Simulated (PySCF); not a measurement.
**Telling isomers of C$_{5}$H$_{5}$NO apart by NMR**

- GFN2-xTB geometry
- couplings computed with B3LYP/pcJ-1 (spin–dipole term left out of most H,H and C,H couplings)
- NMR shieldings at PBE0/pcSseg-1/GIAO
- code: PySCF 2.14.0 with density-fitted response routines
- fast rotation and ring inversion assumed for equivalent nuclei, relativity neglected, no solvent, a single conformation

Scale: TMS for ¹H, ¹³C (reference shieldings calculated alike). Multiplet labels drop J under 1 Hz and among equivalent protons, and merge close values. Unscaled 3J(H,H) run several per cent high. Where no couplings were computed, multiplicities follow the n + 1 count of equivalent neighbours, and m marks all less simple cases (inequivalent or close neighbours, rings, F or P nearby). Vicinal couplings that depend on rotamer populations or ring flexing (ring, CH–CH, X–H and H–F types) are those of the one conformer. Acid and N–H amide carbonyl carbons lie up to 10 ppm further downfield in solution (hydrogen bonding). Shifts are as computed. Against solution values, carbons near 30 ppm lie about +3 ppm off and those near 130 ppm about +5 ppm. Of 1211 compounds with measured shifts, 218 miss one by over three times the rms of a fit or turn the order of signals round; such compounds aren't used in these exercises. OH and NH positions are gas-phase values without hydrogen bonding to other molecules.

(1) Tabulate the signals of `[H]/N=C\c1ccco1`, `C#C/C=C\NC=O`, `C=CO/C=C\C#N` and their relative energies.

(2) What is the quickest way to tell [H]/N=C\c1ccco1 from C=CO/C=C\C#N?

(3) What is the quickest way to tell [H]/N=C\c1ccco1 from C#C/C=C\NC=O?

(4) What is the quickest way to tell C#C/C=C\NC=O from C=CO/C=C\C#N?

Results:

(1) 
```tsv
SMILES	carbon types	δC	δH	E rel. (kcal/mol)
[H]/N=C\c1ccco1	1×C 4×CH	160.5, 158.0, 149.0, 118.9, 116.7	10.90 (br s, 1H), 8.37 (s, 1H), 7.54 (d, 1H), 7.22 (d, 1H), 6.81 (dd, 1H)	0.0
C#C/C=C\NC=O	1×C 4×CH	158.5, 141.3, 95.2, 91.0, 82.2	8.22 (q, 1H), 7.66 (ddt, 1H), 7.37 (br, 1H), 5.03 (ddd, 1H), 3.15 (dd, 1H)	19.4
C=CO/C=C\C#N	1×C 3×CH 1×CH2	162.2, 152.1, 121.9, 105.0, 75.5	8.85 (m, 1H), 6.60 (d, 1H), 5.20 (m, 1H), 5.03 (m, 1H), 4.56 (d, 1H)	23.7
```

Energies are electronic energies at PBE0/pcSseg-1 on these geometries, without zero-point or thermal terms, each for the one conformer computed, which needn't be the lowest.

(2) Both give the same number of carbon signals, but DEPT or the intensities differ. The first has a substituted aromatic carbon next to the ring oxygen (C) at 158.0 ppm, the second a β carbon of an enol-ether or enamine type C=C (CH2) at 105.0 ppm. Their most deshielded carbons lie at 160.5 and 162.2 ppm. In the proton spectra the most deshielded non-exchanging signals are 8.37 (s, 1H) and 8.85 (m, 1H).

(3) Both give the same number of carbon signals, with the same numbers of each carbon type, so the positions decide. The first has a substituted aromatic carbon next to the ring oxygen (C) at 158.0 ppm, the second an alkyne carbon (C) at 82.2 ppm. Their most deshielded carbons lie at 160.5 and 158.5 ppm.

(4) Both give the same number of carbon signals, but DEPT or the intensities differ. The first has an alkyne carbon (C) at 82.2 ppm, the second a β carbon of an enol-ether or enamine type C=C (CH2) at 105.0 ppm. Their most deshielded carbons lie at 158.5 and 162.2 ppm. In the proton spectra the most deshielded non-exchanging signals are 8.22 (q, J = 1.3 Hz, 1H) and 8.85 (m, 1H).

Wall times with 12 atoms in the input: PBE0/pcSseg-1 NMR shielding (3 runs), 13 to 33 s each; B3LYP/pcJ-1 indirect spin-spin coupling (2 runs), 35 to 43 s each. They ran on one thread of AMD EPYC (where recorded). Each time covers all that its run computed. Some hosts were shared with other jobs, which can slow a run.
